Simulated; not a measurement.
`C[O][Al]([CH3])[Cl]` and `C[O][Al]([CH3])[F]` differ in one element.

PBE0-D4/def2-TZVP geometries, multiplicity 1. Each molecule was computed in one conformer, which needn't be the lowest.

| property | `C[O][Al]([CH3])[Cl]` |
| --- | --- |
| HOMO energy (PBE/def2-TZVPP) / eV | -6.75 |
| HOMO energy (PBE0/def2-TZVPP) / eV | -8.27 |
| HOMO–LUMO gap (B3LYP/def2-TZVPP) / eV | 7.58 |
| size of the dipole moment (B3LYP/def2-TZVPP) / D | 1.07 |
| size of the dipole moment (PBE/def2-TZVPP) / D | 1.10 |
| ideal-gas entropy at 298 K and 1 bar (rigid rotor, harmonic PBE0-D4/def2-TZVP) / J/(mol·K) | 384 |

Give the same properties after the change, and the shifts. (Best estimate.)

The program gave:
| property | `C[O][Al]([CH3])[F]` | shift |
| --- | --- | --- |
| HOMO energy (PBE/def2-TZVPP) / eV | -6.70 | 0.05 |
| HOMO energy (PBE0/def2-TZVPP) / eV | -8.24 | 0.03 |
| HOMO–LUMO gap (B3LYP/def2-TZVPP) / eV | 7.53 | -0.05 |
| size of the dipole moment (B3LYP/def2-TZVPP) / D | 1.00 | -0.07 |
| size of the dipole moment (PBE/def2-TZVPP) / D | 1.02 | -0.08 |
| ideal-gas entropy at 298 K and 1 bar (rigid rotor, harmonic PBE0-D4/def2-TZVP) / J/(mol·K) | 376 | -8 |

Dipoles are sizes alone; their direction can turn. Modes under 60 cm⁻¹, often nearly free rotors, make the harmonic entropy too high.

Positive LUMOs are unbound, so they and the gaps depend on the basis.

B3LYP here is the variant with VWN-RPA as its local correlation; programs differ in this.

Wall-clock times of runs on species here (11 atoms): PBE0-D4/def2-TZVPP single point (2 runs), 1.9 to 5.5 s each; PBE0-D4/def2-TZVP relaxation (2 runs), 46 s to 3 min each; PBE0-D4/def2-TZVP vibrational analysis (2 runs), 1.7 to 4.3 min each. They ran on 4 threads of Arm Neoverse N1 or Arm Neoverse V2. The hosts were shared with other jobs. The program was a development build.
